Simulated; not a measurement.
Compare A (`C#C[Si](N)(O)S`) with its isomer B (`CO[Si]1(S)C=N1`).

Calculated with an electronic-structure code (gas phase, PBE0-D4/def2-TZVP geometries, no zero-point term in ΔE). CBS: MP2 limit from def2 TZ/QZ plus the TZ coupled-cluster correction, frozen cores. Functionals use def2-TZVPP. Each species was taken in one conformer, which may not be the lowest.

**Question.** Which isomer does CCSD(T)/CBS put lower? Give the gap. (Best estimate.)

**Answer.** The calculation gave: A, by 185.4 kJ/mol.

**Question.** Give E(B) − E(A) in kJ/mol with r2SCAN-D4, CCSD/def2-TZVPP, BLYP-D4, MP2/def2-TZVPP, LDA (SPW92), PBE0-D4, CCSD(T)/def2-SVP. (An estimate is asked.)

**Answer.** Computed: r2SCAN-D4 164.7, CCSD/def2-TZVPP 181.6, BLYP-D4 169.1, MP2/def2-TZVPP 191.8, LDA (SPW92) 149.1, PBE0-D4 156.3, CCSD(T)/def2-SVP 150.5. None reverses the order clearly.

**Question.** Does the order hold for the free energy at 298.15 K (harmonic terms from PBE0-D4)? (Estimate.)

**Answer.** The calculation gave: Yes: G(B) − G(A) = +191.2 kJ/mol, for one conformer each. Modes under 60 cm⁻¹, often nearly free rotors, make the harmonic entropy too high.

Largest T1 diagnostic: 0.013.

From PBE to PBE0 (25 % exact exchange), in def2-TZVPP and without D4, E(B) − E(A) moves by +5.8 kJ/mol. At CCSD(T), def2-SVP lies −34.9 kJ/mol from the extrapolated value and def2-TZVPP −6.9 kJ/mol.

Wall times of runs on species here (11 atoms): BLYP-D4/def2-TZVPP single point (2 runs), 2.5 to 3 s each; r2SCAN-D4/def2-TZVPP single point (2 runs), 6 to 6.5 s each; PBE0-D4/def2-TZVP relaxation (2 runs), 53 to 57 s each; CCSD(T)/def2-TZVPP single point (2 runs), 4.4 to 4.9 min each. They ran on 4 threads of Arm Neoverse V1. The hosts were shared, so the times are rough. The program was a development build.
